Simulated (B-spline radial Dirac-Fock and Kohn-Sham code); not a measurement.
# Two-hole binding energies of Es

System: atomic einsteinium, [Rn] 5f11 6d2 (not the ground configuration).

These are calculated numbers from a radial finite-basis atomic code; the model is ΔSCF Dirac-Fock with Breit, self-energy and vacuum polarisation, finite nucleus, configuration average. U is the two-hole binding energy less the two single-hole energies, the effective repulsion of the holes after relaxation. Each two-hole energy is an average over J within one jj subconfiguration.

| holes | E(a) (eV) | E(b) (eV) | E(ab) (eV) | U (eV) |
| --- | --- | --- | --- | --- |
| 1s⁻² | 138395.5 | 138395.5 | 279126.8 | 2335.8 |
| 1s⁻¹ 2p3/2⁻¹ | 138395.5 | 20385.5 | 159267.4 | 486.4 |
| 1s⁻¹ 3p1/2⁻¹ | 138395.5 | 6569.4 | 145180.7 | 215.8 |
| 1s⁻¹ 3p3/2⁻¹ | 138395.5 | 5272.1 | ? | ? |
| 1s⁻¹ 3d5/2⁻¹ | 138395.5 | 4373.5 | 142909.0 | 140.1 |
| 2s⁻¹ 2p1/2⁻¹ | 26794.9 | 25867.1 | 53013.8 | 351.8 |
| 2p1/2⁻¹ 2p3/2⁻¹ | 25867.1 | 20385.5 | 46622.7 | 370.0 |
| 2p3/2⁻² | 20385.5 | 20385.5 | 41106.4 | 335.3 |
| 2p3/2⁻¹ 3d5/2⁻¹ | 20385.5 | 4373.5 | 24893.6 | 134.6 |
| 3d3/2⁻² | 4621.8 | 4621.8 | 9351.0 | 107.4 |
| 4d3/2⁻¹ 4d5/2⁻¹ | 1036.0 | 972.8 | 2043.5 | 34.7 |
| 4d5/2⁻² | 972.8 | 972.8 | 1979.3 | 33.7 |
| 5p1/2⁻² | 360.2 | 360.2 | 740.0 | 19.6 |
| 5p1/2⁻¹ 5p3/2⁻¹ | 360.2 | 271.2 | 648.1 | 16.6 |

Q: Give the missing two-hole energy and U.

A: E(ab) = 143824.7 eV and U = 157.1 eV.
